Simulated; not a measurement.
closo-1,6-C2B7 (C₂H₉B₇), 18 atoms. Hardware: 4 threads of Intel Xeon Platinum 8375C on a shared host.

Correlated methods freeze 9 core orbitals.

Problem. How many basis functions does each of these runs have, and roughly what does it cost? HF/STO-3G, charge 0 singlet, energy; MP2/def2-TZVP, charge 0 singlet, energy, from earlier orbitals; PBE-D4/def2-TZVP, charge 0 singlet, energy and forces, from earlier orbitals; HSE06-D4/def2-TZVP, charge 0 singlet, energy, from earlier orbitals; PBE0-D4/def2-SVP, charge 0 singlet, energy, from earlier orbitals; BLYP-D4/def2-TZVP, charge 0 singlet, energy, from earlier orbitals; r2SCAN-D4/def2-TZVP, charge 0 singlet, energy, from earlier orbitals; r2SCAN-D4/def2-SVP, charge 0 singlet, relaxation, 6 steps; PBE-D4/def2-SVP, charge 0 singlet, energy, from earlier orbitals; PBE0-D4/def2-TZVP, charge 0 singlet, energy, from earlier orbitals; CCSD(T)/def2-SVP, charge 0 singlet, energy, from earlier orbitals; BHLYP-D4/def2-TZVP, charge 0 singlet, energy, from earlier orbitals.

Solution. Other jobs shared the machine, so times can vary by a factor of up to 3. A dash marks memory too small to be measured apart from the calling script's.

| run | functions | fitting or Cholesky vectors | wall time | peak host memory (GiB) |
| --- | --- | --- | --- | --- |
| HF/STO-3G, charge 0 singlet, energy | 54 | 748 | 0.55 s | – |
| PBE-D4/def2-SVP, charge 0 singlet, energy, from earlier orbitals | 171 | 1916 | 2.6 s | – |
| PBE0-D4/def2-SVP, charge 0 singlet, energy, from earlier orbitals | 171 | 1916 | 4.1 s | – |
| BLYP-D4/def2-TZVP, charge 0 singlet, energy, from earlier orbitals | 333 | 1939 | 8 s | 0.63 |
| PBE-D4/def2-TZVP, charge 0 singlet, energy and forces, from earlier orbitals | 333 | 1939 | 8.5 s | 0.63 |
| BHLYP-D4/def2-TZVP, charge 0 singlet, energy, from earlier orbitals | 333 | 2301 | 12 s | 1.1 |
| HSE06-D4/def2-TZVP, charge 0 singlet, energy, from earlier orbitals | 333 | 1939 | 12 s | 1.2 |
| r2SCAN-D4/def2-TZVP, charge 0 singlet, energy, from earlier orbitals | 333 | 1939 | 12 s | 0.67 |
| PBE0-D4/def2-TZVP, charge 0 singlet, energy, from earlier orbitals | 333 | 1939 | 13 s | 1.2 |
| MP2/def2-TZVP, charge 0 singlet, energy, from earlier orbitals | 333 | 2178 | 15 s | 1.5 |
| r2SCAN-D4/def2-SVP, charge 0 singlet, relaxation, 6 steps | 171 | 1916 | 27 s | – |
| CCSD(T)/def2-SVP, charge 0 singlet, energy, from earlier orbitals | 171 | 1757 | 45 s | 2.1 |
